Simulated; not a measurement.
Start from `C[NH][SnH]([F])[O]C` and change one atom or group to get `C[O][SnH]([F])[O]C`.

PBE0-D4/def2-TZVP geometries, multiplicity 1. Each molecule was computed in one conformer, which needn't be the lowest.

Elements past krypton have def2 core potentials.

```
                            property  `C[NH][SnH]([F])[O]C`
   HOMO energy (PBE/def2-TZVPP) / eV                  -5.64
   LUMO energy (PBE/def2-TZVPP) / eV                  -1.65
  HOMO energy (PBE0/def2-TZVPP) / eV                  -7.04
 HOMO–LUMO gap (PBE/def2-TZVPP) / eV                   3.99
 LUMO energy (B3LYP/def2-TZVPP) / eV                  -1.00
HOMO–LUMO gap (PBE0/def2-TZVPP) / eV                   6.40
```

**Question.** Give the same properties after the change, and the shifts. (Estimate.)

**Answer.** Computed: 
| property | `C[O][SnH]([F])[O]C` | shift |
| --- | --- | --- |
| HOMO energy (PBE/def2-TZVPP) / eV | -6.49 | -0.85 |
| LUMO energy (PBE/def2-TZVPP) / eV | -2.10 | -0.45 |
| HOMO energy (PBE0/def2-TZVPP) / eV | -8.09 | -1.05 |
| HOMO–LUMO gap (PBE/def2-TZVPP) / eV | 4.39 | 0.40 |
| LUMO energy (B3LYP/def2-TZVPP) / eV | -1.44 | -0.44 |
| HOMO–LUMO gap (PBE0/def2-TZVPP) / eV | 7.01 | 0.61 |

With PBE0 the HOMO falls by 1.05 eV and the LUMO falls by 0.43 eV, so the gap widens by about 0.62 eV. PBE moves the HOMO by -0.85 eV and ωB97M-V by -1.13 eV.

B3LYP here is the variant with VWN-RPA as its local correlation; programs differ in this.

Positive LUMOs are unbound, so they and the gaps depend on the basis.

Wall times of runs on species here (13 to 14 atoms): PBE0-D4/def2-TZVPP single point (2 runs), 2.5 to 4.4 s each; wB97M-V/def2-TZVPP single point (2 runs), 3.8 to 6.5 s each; PBE0-D4/def2-TZVP relaxation (2 runs), 37 to 56 s each. They ran on one NVIDIA H100 GPU, with 2 threads of AMD EPYC 7R13. The hosts and some GPUs were shared, and the program was a development build.
